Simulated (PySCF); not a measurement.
**Heteronuclear NMR**

Geometry:
| atom | x (Å) | y (Å) | z (Å) |
| --- | --- | --- | --- |
| Si1 | -3.300 | 0.164 | 0.437 |
| O2 | -2.061 | -0.736 | -0.085 |
| Si3 | -0.619 | -1.246 | -0.618 |
| C4 | 0.522 | 0.240 | -0.913 |
| C5 | 1.984 | -0.130 | -1.224 |
| C6 | 2.375 | 0.288 | 0.199 |
| C7 | 1.003 | 0.952 | 0.369 |
| H8 | -2.777 | 1.156 | 1.377 |
| H9 | -4.207 | -0.782 | 1.081 |
| H10 | -3.895 | 0.805 | -0.734 |
| H11 | -0.103 | -2.119 | 0.437 |
| H12 | -0.879 | -1.965 | -1.867 |
| H13 | 0.080 | 0.920 | -1.646 |
| H14 | 2.432 | 0.505 | -1.988 |
| H15 | 2.173 | -1.171 | -1.483 |
| H16 | 3.240 | 0.944 | 0.285 |
| H17 | 2.512 | -0.564 | 0.861 |
| H18 | 0.467 | 0.713 | 1.286 |
| H19 | 1.043 | 2.036 | 0.263 |

- coordinates at the GFN2-xTB level
- σ from GIAO-PBE0/pcSseg-1
- code: PySCF 2.14.0 with density-fitted response routines
- no solvent, one conformer, fast rotation and ring inversion assumed for equivalent nuclei, non-relativistic Hamiltonian

(1) Predict the 29Si NMR data.

(2) What are the 17O shifts?

## Answers

(1) 
```csv
atoms,environment,σ (ppm),δ (ppm)
Si3,"silicon bonded to C, O, 2 H",372.7,-26.4
Si1,"silicon bonded to O, 3 H",393.4,-43.4
```

Shieldings were converted by a linear fit to measured shifts: 29Si: δ = 279.94 − 0.822σ (rms 8.9 ppm, 72 shifts, 25.8 ppm with the 6 outliers that the fit left out vs TMS, solution or neat liquid). A few per cent of atoms miss by over 2 rms, more outside the fitted compound classes.

On a 400 MHz spectrometer 29Si resonates near 79.5 MHz, so 1 ppm is 79.5 Hz.

(2) 
```csv
atoms,environment,σ (ppm),δ (ppm)
O2,oxygen bonded to 2 Si,331.2,-35.0
```

Shieldings were converted by a linear fit to measured shifts: 17O (scatter 10.7 ppm rms, 12.2 ppm with the 3 outliers that the fit left out vs liquid water, solution or neat liquid). Occasional misses reach two or three times the rms, and more in compound classes unlike the fitted ones.

On a 400 MHz spectrometer 17O resonates near 54.2 MHz, so 1 ppm is 54.2 Hz.

Time and hardware: the PBE0/pcSseg-1 NMR shielding run behind this (19 atoms in its input) took 37 s on one thread of Arm Neoverse V1, with a peak memory of 1 GiB. The host was shared with other jobs.
